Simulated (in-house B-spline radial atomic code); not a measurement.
Radial electron density of Db3+, [Rn] 5f14 (6d3/2)2. Method: Dirac-Hartree-Fock, average of the jj configuration, Fermi nucleus of rms radius 5.95995 fm. Calculated with a B-spline radial code for spherical atoms.

Columns: r (bohr), 4πr²n(r) (electrons per bohr), bar.

```
 0.00019    5.773 #
0.000238    8.004 ##
0.000298    10.94 ##
0.000373    14.77 ###
0.000466    19.68 ####
0.000583    26.01 #####
 0.00073    34.09 #######
0.000913    44.13 #########
 0.00114    56.37 ############
 0.00143    71.36 ###############
 0.00179    88.65 ###################
 0.00223    107.5 ######################
 0.00279    127.8 ###########################
  0.0035    147.7 ###############################
 0.00437    164.3 ##################################
 0.00547    175.4 #####################################
 0.00684    178.7 #####################################
 0.00856    173.5 ####################################
  0.0107      163 ##################################
  0.0134    153.7 ################################
  0.0167    154.3 ################################
  0.0209    169.4 ###################################
  0.0262    193.6 #########################################
  0.0328    209.3 ############################################
   0.041    202.1 ##########################################
  0.0513    179.9 ######################################
  0.0641    173.1 ####################################
  0.0802    194.9 #########################################
     0.1    210.3 ############################################
   0.126    181.1 ######################################
   0.157    143.9 ##############################
   0.196    148.6 ###############################
   0.246    159.8 #################################
   0.307    121.8 #########################
   0.384    72.61 ###############
   0.481    60.26 #############
   0.601    59.66 ############
   0.752    46.41 ##########
   0.941    30.57 ######
    1.18    19.21 ####
    1.47    11.01 ##
    1.84    5.098 #
     2.3    1.914 
    2.88   0.5907 
     3.6   0.1461 
    4.51  0.02381 
    5.64  0.00211 
    7.05 8.101e-05
```

On this grid the curve has 4 maxima, near 0.00684, 0.0328, 0.1, 0.246 bohr.

The 6d3/2 radial function P(r) = rR(r), positive near the nucleus, with its small component Q(r) (sign convention: Q ≈ (P' + κP/r)/2c):

```tsv
r (bohr)	P	Q
0.00437	0.001236	0.00271
0.00684	0.003402	0.005588
0.0107	0.00933	0.01085
0.0167	0.02452	0.0191
0.0262	0.05946	0.02899
0.041	0.1205	0.03355
0.0641	0.1757	0.02196
0.1	0.1133	-0.00509
0.157	-0.1316	-0.01948
0.246	-0.2193	-0.0008694
0.384	0.1711	0.01323
0.601	0.3339	0.0004163
0.941	-0.2546	-0.008201
1.47	-0.7592	-0.004894
2.3	-0.6559	-0.0008581
3.6	-0.2548	0.0003019
5.64	-0.03239	8.919e-05
```

The run behind this took 1.4 s (wall time) on one thread (processor not recorded).
